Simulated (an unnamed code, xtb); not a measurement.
System: CHO3, net charge 0, doublet state. It need not be the lowest isomer of its formula. SMILES: [O]C(=O)O
Coordinates optimised at B3LYP-D3(BJ)/def2-TZVP (unnamed code):
```xyz
5

O     -1.0840    -0.6888    -0.1439
C     -0.0537     0.0100     0.0045
O     -0.2440     1.1966     0.3229
O      1.1404    -0.5328    -0.1791
H      1.8229     0.1396    -0.0258
```
Charge 0, spin multiplicity 2.

Harmonic wavenumbers from GFN2-xTB (xtb, at its own minimum), cm⁻¹: 508, 519, 544, 684, 1036, 1114, 1455, 1571, 3450.

Question: Give the harmonic wavenumbers at B3LYP-D3(BJ)/def2-TZVP (unnamed code, finite differences of forces, unscaled).

Answer: 474, 513, 555, 760, 1033, 1147, 1269, 1573, 3734 cm⁻¹. Zero-point energy 15.8 kcal/mol.

Question: From these and the geometry, give the ideal-gas thermochemistry at 298.15 K and 1 atm (rigid rotor, harmonic oscillator).

Answer: Point group Cs, rotational symmetry number 1. Rotational constants 13.82, 11.26, 6.204 GHz. S(trans) 38.25, S(rot) 23.33, S(vib) 2.30, S(elec, spin only) 1.38, S 65.2 cal/(mol K). H(298) - H(0) 2.88 kcal/mol; G - E(el) -0.8 kcal/mol.
